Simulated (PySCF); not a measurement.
Dipole moment (D) of eight silicon and germanium compounds: PBE beside B3LYP, computed with PySCF for isolated molecules in the bases named; differences from unrounded values. The eight are the first of their class met in an unordered collection, after screening for sound electronic states; none was chosen by its value, except that the dipole had to exceed 0.05 D. Each molecule has one DFT geometry for both levels.

| molecule | basis | B3LYP | PBE | difference |
|---|---|---|---|---|
| C4H9NSi, SMILES C1(=NC)C[SiH2]C1 | def2-TZVP | 1.64 | 1.47 | -0.17 |
| C2H8GeO, SMILES [CH3][GeH]([CH3])[OH] | def2-TZVP | 2.15 | 2.07 | -0.08 |
| GeH₇NSSi, SMILES N[SiH2][S][GeH3] | def2-TZVP | 2.20 | 2.22 | 0.02 |
| FH6NOSi2, SMILES N[SiH2]O[SiH2]F | def2-TZVP | 2.58 | 2.57 | 0.00 |
| CH7ClO2Si2, SMILES Cl[SiH2]O[SiH2]CO | def2-TZVP | 0.84 | 0.74 | -0.09 |
| C3H4O2Si, SMILES O=C1CC(=O)[SiH2]1 | def2-TZVP | 0.67 | 0.35 | -0.32 |
| C₃H₆FNSi, SMILES C1C=C(N1[SiH3])F | def2-TZVP | 1.49 | 1.38 | -0.10 |
| CH4F2SeSi, SMILES C[Si](F)(F)[SeH] | def2-TZVP | 2.51 | 2.45 | -0.07 |

PBE lies below B3LYP in 6 and above it in 1 of the eight; the mean signed difference is -0.10 and the largest -0.32 D.
